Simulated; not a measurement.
Results of a calculation; reference values are marked as such.
Kinetic energies: the exact non-interacting value of the Kohn-Sham orbitals and orbital-free approximations, in hartree. Species: No2+ [Rn] 5f14; Cn [Rn] 5f14 6d10 7s2; Cl2+ [Ne] 3s2 3p3; B4+ 1s1. Level of theory: non-relativistic Kohn-Sham, exchange-only PBE, spin-polarised, spherical densities, point nucleus (a radial shooting solver on a logarithmic mesh with Libxc functionals). Every spin shell is full or empty, so the densities are truly spherical. Functionals are evaluated on that one density, not self-consistently.

[
 {"functional": "exact", "No2+": "32787.4", "Cn": "40935.6", "Cl2+": "458.068", "B4+": "12.4680"},
 {"functional": "Thomas-Fermi", "No2+": "31392", "Cn": "39244", "Cl2+": "425.20", "B4+": "11.422"},
 {"functional": "TF + vW", "No2+": "42083", "Cn": "52178", "Cl2+": "699.41", "B4+": "23.891"},
 {"functional": "LC94", "No2+": "32801", "Cn": "40953", "Cl2+": "458.87", "B4+": "12.745"},
 {"functional": "revAPBEK", "No2+": "32845", "Cn": "41004", "Cl2+": "461.04", "B4+": "12.838"},
 {"functional": "Perdew 92", "No2+": "32582", "Cn": "40684", "Cl2+": "455.73", "B4+": "12.811"},
 {"functional": "Thakkar", "No2+": "32513", "Cn": "40583", "Cl2+": "457.81", "B4+": "12.770"},
 {"functional": "Pearson", "No2+": "32538", "Cn": "40633", "Cl2+": "451.22", "B4+": "12.175"},
 {"functional": "LKT", "No2+": "37552", "Cn": "46679", "Cl2+": "595.84", "B4+": "20.267"}
]

Cost: 4 timed runs behind this took 0.05 to 0.31 s of wall time each, on one thread (processor not recorded).
